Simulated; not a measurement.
Reactions of CH₅FGeO₂, SMILES `C[O][GeH]([OH])[F]`.

Calculated with an electronic-structure code (gas phase, PBE0-D4/def2-TZVP geometries, no zero-point term in ΔE). CCSD(T)/CBS is the MP2 limit (def2-TZVPP, def2-QZVPP) plus CCSD(T) − MP2 in def2-TZVPP, frozen cores. This one scheme is used for every species. DFT in def2-TZVPP. For As, Ge, Se outer-core shells are correlated without core-valence functions, which leaves a few kJ/mol of doubt a bond. Scalar relativity is left out up to krypton. One conformer a species, not always the lowest.

```csv
reaction,CCSD(T)/CBS(def2) (kcal/mol)
`C[O][GeH]([OH])[F]` + CH₃SH → `C[O][GeH]([F])[S]C` + H₂O,-2.3
`C[O][GeH]([OH])[F]` + H₂ → `C[O][GeH2][OH]` + H–F,15.6
`C[O][GeH]([OH])[F]` + H₂Se → `C[O][GeH]([F])[SeH]` + H₂O,-4.2
`C[O][GeH]([OH])[F]` + `CCl` → `[OH][GeH]([F])[CH2]Cl` + CH₃OH,15.2
`C[O][GeH]([OH])[F]` + CH₃NH₂ → `C[NH][GeH]([F])[O]C` + H₂O,4.5
`C[O][GeH]([OH])[F]` + CH₃OH → `C[O][GeH]([F])[O]C` + H₂O,-0.5
`C[O][GeH]([OH])[F]` → `[OH][GeH]([OH])[CH2]F`,24.7
`C[O][GeH]([OH])[F]` + `[OH][AlH][Cl]` → `C[O][AlH][Cl]` + `[OH][GeH]([OH])[F]`,?
`C[O][GeH]([OH])[F]` + `C[Se][SiH](O)F` → `CO[SiH](F)[Se]C` + `[OH][GeH]([OH])[F]`,?
`C[O][GeH]([OH])[F]` + arsine → `[OH][GeH2][F]` + `CO[AsH2]`,?
```

Problem. Fill in the missing values. (An estimate is asked.)

Solution. The calculation gave: `C[O][GeH]([OH])[F]` + `[OH][AlH][Cl]` → `C[O][AlH][Cl]` + `[OH][GeH]([OH])[F]`: +0.8 kcal/mol; `C[O][GeH]([OH])[F]` + `C[Se][SiH](O)F` → `CO[SiH](F)[Se]C` + `[OH][GeH]([OH])[F]`: +0.7 kcal/mol; `C[O][GeH]([OH])[F]` + arsine → `[OH][GeH2][F]` + `CO[AsH2]`: +18.4 kcal/mol.

Largest T1 diagnostic: 0.012, for `[OH][GeH]([OH])[F]`.

Wall-clock times of runs on species here (2 to 14 atoms): PBE0-D4/def2-TZVPP single point (24 runs), 0.05 to 6.5 s each on 2 to 4 threads, plus one NVIDIA H100 GPU for 4 of the runs; PBE0-D4/def2-TZVP relaxation (24 runs), 0.15 s to 1.9 min each on 2 to 4 threads, plus one NVIDIA H100 GPU for 6 of the runs. They ran on various AMD EPYC, Arm Neoverse and Intel Xeon processors (where recorded). Some hosts and some GPUs were shared, so the times are rough. The program was a development build.
